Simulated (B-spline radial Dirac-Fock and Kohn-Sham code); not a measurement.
**At²⁶⁺: scattering cross sections and density moments**

System: astatine as At²⁶⁺ in the configuration [Kr] 4d10 4f13.

The run's input, task.json:

```json
{"items": [{
  "Z": 85,
  "q": 26,
  "cfg": [[1, 0, 2], [2, 0, 2], [2, 1, 6], [3, 0, 2], [3, 1, 6], [3, 2, 10], [4, 0, 2], [4, 1, 6], [4, 2, 10], [4, 3, 13]],
  "A": 210,
  "rrms": 5.5391,
  "do": ["scatter"],
  "s": [0.0, 0.05, 0.1, 0.15, 0.2, 0.25, 0.3, 0.35, 0.4, 0.45, 0.5, 0.6, 0.7, 0.8, 0.9, 1.0, 1.1, 1.2, 1.4, 1.6, 1.8, 2.0, 2.5, 3.0, 3.5, 4.0, 5.0, 6.0],
  "pz": [0, 0.1, 0.13, 0.18, 0.24, 0.32, 0.43, 0.57, 0.76, 1.0, 1.4, 1.8, 2.4, 3.3, 4.4, 5.8, 7.8, 10.0, 14.0, 19.0, 25.0],
  "hv_scatter": [1000, 8047.8, 10000, 17479.3, 30000, 100000, 200000, 1000000]
}]}
```

Launch: `python xray_run.py task.json out`

Method: relativistic Hartree-Fock (Dirac-Fock) wave functions, averaged over the configuration. Computed with a radial finite-basis atomic code.

```
Sum of ⟨r⟩                          : 15.39 bohr
Sum of ⟨r²⟩                         : 5.937 bohr²
Sum of ⟨1/r⟩                        : 658.08 per bohr
Langevin diamagnetic susceptibility : -4.70 × 10⁻⁶ cm³/mol
Lamb shielding (α²/3)Σ⟨1/r⟩         : 11680 ppm
```

Coherent scattering is the Thomson cross section weighted by f₀², without anomalous dispersion; incoherent scattering is Klein-Nishina weighted by S. The Lamb formula is the non-relativistic shielding expression. Electron correlation is left out. A dash stands where the photon energy is too low for the impulse approximation behind that column.

```csv
hν (keV),coherent (b),incoherent (b),incoherent per electron (b)
1,2305,–,–
8.0478,1753,–,–
10,1544,4.729,0.0802
17.4793,923.2,9.375,0.159
30,476.9,14.94,0.253
100,76.68,22.58,0.383
200,22.81,21.39,0.362
1000,1.106,12.27,0.208
```

Incoherent scattering overtakes coherent scattering between 200 and 1000 keV.
